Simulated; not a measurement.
Isoelectronic series with 67 electrons, all held in the configuration [Xe] 4f11 6s2, which need not be the ground one along the series. All-electron calculation, Dirac Kohn-Sham, PBE, spin-unpolarised, spherical densities, point nucleus; open shells are shared between the two j in proportion to 2j + 1. Program: a radial shooting solver on a logarithmic mesh with Libxc functionals. Total energies (hartree) and orbital eigenvalues (hartree):

| ion | E (hartree) | 4f7/2 | 4f5/2 | 6s1/2 | 5p3/2 |
|---|---|---|---|---|---|
| Ho | -12628.4588 | -0.09972 | -0.13560 | -0.13930 | -0.89748 |
| Tm2+ | -13580.7735 | -1.34056 | -1.38999 | -0.70567 | -1.89183 |
| Lu4+ | -14575.5017 | -3.02623 | -3.09150 | -1.47548 | -3.16936 |
| Ta6+ | -15613.1778 | -5.06345 | -5.14720 | -2.41350 | -4.66992 |
| Re8+ | -16694.5034 | -7.41641 | -7.52162 | -3.50643 | -6.37354 |
| Ir10+ | -17820.2952 | -10.06521 | -10.19514 | -4.74751 | -8.26998 |
| Au12+ | -18991.4727 | -12.99718 | -13.15540 | -6.13300 | -10.35314 |
| Tl14+ | -20209.0566 | -16.20360 | -16.39402 | -7.66091 | -12.61904 |
| Bi16+ | -21474.1741 | -19.67816 | -19.90501 | -9.33037 | -15.06504 |
| At18+ | -22788.0663 | -23.41609 | -23.68394 | -11.14134 | -17.68934 |
| Fr20+ | -24152.1003 | -27.41363 | -27.72742 | -13.09440 | -20.49070 |
| Ac22+ | -25567.7837 | -31.66778 | -32.03279 | -15.19065 | -23.46831 |
| Pa24+ | -27036.7824 | -36.17601 | -36.59793 | -17.43164 | -26.62166 |
| Np26+ | -28560.9429 | -40.93621 | -41.42109 | -19.81937 | -29.95047 |
| Am28+ | -30142.3189 | -45.94651 | -46.50081 | -22.35624 | -33.45464 |
| Bk30+ | -31783.2045 | -51.20527 | -51.83586 | -25.04508 | -37.13423 |

4f7/2 drops below 6s1/2 between Ho and Tm2+. 4f7/2 drops below 5p3/2 between Lu4+ and Ta6+. 4f5/2 drops below 6s1/2 between Ho and Tm2+. 4f5/2 drops below 5p3/2 between Lu4+ and Ta6+.

Time and hardware: 16 timed runs behind this took 0.21 to 0.26 s of wall time each (median 0.23 s), on one thread (processor not recorded).
